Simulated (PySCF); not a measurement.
Gas-phase reaction: 4 CH₃GeH₃ + 3 C₄H₈ (1-butene) ⇌ 4 Ge(CH₃)₄

Computed with PySCF (xtb for GFN2) and rigid-rotor harmonic-oscillator thermochemistry at 1 bar. S°(298 K) at PBE0/def2-TZVP differs from the NASA 1993 table for C₄H₈ (1-butene) (-15 J/mol/K); whether the harmonic model or the table's entry is off was not settled. † marks an energy on the PBE0/def2-TZVP geometry and frequencies; other levels use their own. MP2 and CCSD(T) freeze the core. 6-31G* has spherical d functions here. All species are closed-shell singlets. B3LYP is the form with VWN-RPA correlation. Ge: all electrons, no relativistic terms. MP2 isn't extrapolated to the basis-set limit; its ΔH°(298 K) is -546.6 kJ in def2-SVP and -691.9 kJ in def2-TZVPP. CCSD(T) isn't extrapolated to the basis-set limit. The harmonic model lacks anharmonicity and excited electronic states, which grow with temperature; levels with a mode under 35 cm⁻¹ are left out. Internal rotation in CH₃GeH₃, C₄H₈ (1-butene), Ge(CH₃)₄ is treated as a harmonic vibration of one conformer, which makes the entropy rough.

```json
[
 {"level": "B3LYP/6-31G*", "ΔE electronic, kJ": "-551", "ΔH°(298 K), kJ": "-479", "ΔS°(298 K), J/K": "-440", "ΔG°(1000 K), kJ": "-70"},
 {"level": "BLYP/def2-TZVP†", "ΔE electronic, kJ": "-529", "ΔH°(298 K), kJ": "-465", "ΔS°(298 K), J/K": "-444", "ΔG°(1000 K), kJ": "-54"},
 {"level": "CCSD(T)/def2-SVP†", "ΔE electronic, kJ": "-539", "ΔH°(298 K), kJ": "-475", "ΔS°(298 K), J/K": "-444", "ΔG°(1000 K), kJ": "-64"},
 {"level": "GFN2-xTB", "ΔE electronic, kJ": "-232", "ΔH°(298 K), kJ": "-158", "ΔS°(298 K), J/K": "-410", "ΔG°(1000 K), kJ": "222"},
 {"level": "HF/6-31G*", "ΔE electronic, kJ": "-507", "ΔH°(298 K), kJ": "-440", "ΔS°(298 K), J/K": "-460", "ΔG°(1000 K), kJ": "-14"},
 {"level": "HF/def2-TZVP†", "ΔE electronic, kJ": "-523", "ΔH°(298 K), kJ": "-459", "ΔS°(298 K), J/K": "-444", "ΔG°(1000 K), kJ": "-48"},
 {"level": "MP2/def2-TZVPP†", "ΔE electronic, kJ": "-756", "ΔH°(298 K), kJ": "-692", "ΔS°(298 K), J/K": "-444", "ΔG°(1000 K), kJ": "-281"},
 {"level": "PBE0/def2-SVP†", "ΔE electronic, kJ": "-615", "ΔH°(298 K), kJ": "-551", "ΔS°(298 K), J/K": "-444", "ΔG°(1000 K), kJ": "-139"},
 {"level": "PBE0/def2-TZVP", "ΔE electronic, kJ": "-653", "ΔH°(298 K), kJ": "-589", "ΔS°(298 K), J/K": "-444", "ΔG°(1000 K), kJ": "-177"},
 {"level": "LDA/def2-TZVP†", "ΔE electronic, kJ": "-681", "ΔH°(298 K), kJ": "-617", "ΔS°(298 K), J/K": "-444", "ΔG°(1000 K), kJ": "-206"},
 {"level": "ωB97X-V/def2-TZVP†", "ΔE electronic, kJ": "-670", "ΔH°(298 K), kJ": "-606", "ΔS°(298 K), J/K": "-444", "ΔG°(1000 K), kJ": "-195"}
]
```
ΔH° is lowest at MP2/def2-TZVPP† and highest at GFN2-xTB. No reference value is set beside these.
